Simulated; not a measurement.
A nudged elastic band was laid between two geometries of C₂H₆BSi (10 atoms, charge 1, multiplicity 1).

The calculation used RKS PBE-D4/def2-SVP.

```yaml
movable_images: 5
climbing_image: yes
spring: 5.0 eV/Å²
optimiser: quadratic models (default)
start_path: IDPP
force_threshold: 0.05 eV/Å
iteration_limit: 60
end_points: relaxed
```

Image 0:

```xyz
10
Properties=species:S:1:pos:R:3
C -1.338 1.525 -0.662
C -0.437 0.985 0.217
B 0.173 -0.364 -0.066
Si 1.446 -1.624 0.739
H -1.636 0.996 -1.583
H -1.806 2.510 -0.486
H -0.179 1.562 1.122
H -0.098 -1.034 -1.076
H 2.874 -1.724 0.287
H 1.002 -2.832 1.509
```

Image 6:

```xyz
10
Properties=species:S:1:pos:R:3
C -1.343 1.525 -0.655
C -0.437 0.991 0.224
B 0.173 -0.359 -0.051
Si 1.454 -1.622 0.728
H -1.647 0.987 -1.570
H -1.808 2.512 -0.485
H -0.173 1.575 1.122
H -0.106 -1.042 -1.052
H 1.019 -2.832 1.501
H 2.867 -1.733 0.236
```

Q: Which bonds break or form, and what moves?

A: No bond is made or broken. The dihedral C2–B3–Si4–H9 goes from -100 to 101°. The two ends are copies of one structure, up to a mirror image or an exchange of like atoms.

Q: Give the energies along the band, and the barrier.

A: The forces met the threshold. The highest image is number 3 of 0 to 6, 15.8 kJ/mol above the ends, which have the same energy within 2 meV. A vibrational analysis at the climbing image gives one clearly imaginary mode, 172i cm⁻¹: a first-order saddle point. Limits of this set-up: the dipole of an ion depends on the origin.

```
image  path coordinate (Å)  energy (kJ/mol)  dihedral C2–B3–Si4–H9 (°)
    0                 0.00              0.0                       -100
    1                 0.86              4.0                        -68
    2                 1.71             11.6                        -34
    3                 2.57             15.8                          0
    4                 3.43             11.6                         35
    5                 4.30              3.9                         69
    6                 5.17              0.0                        101
```

Q: What is the geometry of the highest image?

A: 
```xyz
10
Properties=species:S:1:pos:R:3
C -1.219 1.600 -0.623
C -0.178 0.900 -0.051
B -0.176 -0.613 -0.149
Si 1.349 -1.668 0.698
H -2.038 1.074 -1.145
H -1.279 2.702 -0.590
H 0.611 1.485 0.453
H -1.031 -1.272 -0.698
H 2.504 -1.044 1.426
H 1.457 -3.164 0.679
```

Q: What are the harmonic wavenumbers there?

A: 172i, 91, 153, 322, 402, 476, 565, 640, 742, 894, 924, 971, 1020, 1051, 1118, 1265, 1392, 1557, 2189, 2230, 2614, 3066, 3093, 3175 cm⁻¹.

The run took 100 s on 1 thread of Intel(R) Xeon(R) Platinum 8375C CPU @ 2.90GHz (Ice Lake), on a shared host, peak memory 0.14 GiB.
